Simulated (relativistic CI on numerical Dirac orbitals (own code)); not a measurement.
**Sensitivity of the levels of Th³²⁺ to α and to the nuclear radius**

These numbers are calculated, not measured: Dirac-Coulomb-Breit CI, separate exchange-only KLI orbitals for each configuration, derivatives by finite differences, unscaled Slater integrals, QED left out (own radial code, finite nucleus).

CI space (outside the closed core [Ar] 3d10 4s2): 4p6.4d10.4f12, 4p6.4d10.4f11.5s, 4p6.4d9.4f13, 4p6.4d10.4f10.5s2, 4p6.4d10.4f11.5p, 4p6.4d8.4f14, 4p5.4d10.4f13, 4p6.4d10.4f11.5d. Levels of other configurations are missing.

With x = (α/α₀)² − 1 an excitation energy changes as ω = ω₀ + qx; K = 2q/ω₀ is the relative enhancement. Terms are leading LS components, so labels can repeat. The field-shift factor is F = δν/δ⟨r²⟩ for the transition from the lowest level.

Lowest level 4p6.4d10.4f12 3H_6.

```
                 Level  ω₀ (cm⁻¹)    q (cm⁻¹)  F (GHz/fm²)
    4p6.4d10.4f12 3F_4      12181       -1828       0.0989
    4p6.4d10.4f12 1D_2      53672        3911         1.43
    4p6.4d10.4f12 3H_5      76069       73180         7.46
    4p6.4d10.4f12 3F_4      89804       74110         7.82
    4p6.4d10.4f12 3F_3      93876       74020         7.88
    4p6.4d10.4f12 3P_0     120561       11360         3.58
    4p6.4d10.4f12 3P_2     132377       75350         8.82
    4p6.4d10.4f12 1I_6     147099       68290         8.62
    4p6.4d10.4f12 3P_1     159686       74610         9.32
    4p6.4d10.4f12 3H_4     163457      147900         15.3
    4p6.4d10.4f12 1D_2     204781      142100         15.7
    4p6.4d10.4f12 1S_0     300716      136400         17.7
4p6.4d10.4f11.5s 5I°_8    1286876  -1.218e+06         3140
4p6.4d10.4f11.5s 3I°_7    1303703  -1.212e+06         3120
4p6.4d10.4f11.5s 3G°_5    1327019   -1.22e+06         3140
4p6.4d10.4f11.5s 3G°_4    1335915  -1.216e+06         3130
4p6.4d10.4f11.5s 3H°_6    1337185  -1.214e+06         3140
4p6.4d10.4f11.5s 3H°_5    1346292  -1.207e+06         3130
4p6.4d10.4f11.5s 3P°_2    1351128  -1.216e+06         3130
4p6.4d10.4f11.5s 3D°_1    1356532  -1.217e+06         3130
4p6.4d10.4f11.5s 5I°_7    1365570  -1.144e+06         3140
4p6.4d10.4f11.5s 5I°_6    1371391  -1.142e+06         3140
4p6.4d10.4f11.5s 3D°_3    1385381  -1.204e+06         3140
```

At this charge energies of transitions that change n are usually good to better than 1 %, and those within a shell (Δn = 0) to a few per cent. Terms inside the open d or f shell come out 10 to 20 % too wide with unscaled integrals.

Question: Which transition from the lowest level has the largest |K|?

Answer: 4p6.4d10.4f12 3H_5 at 76069 cm⁻¹, K = 1.92.
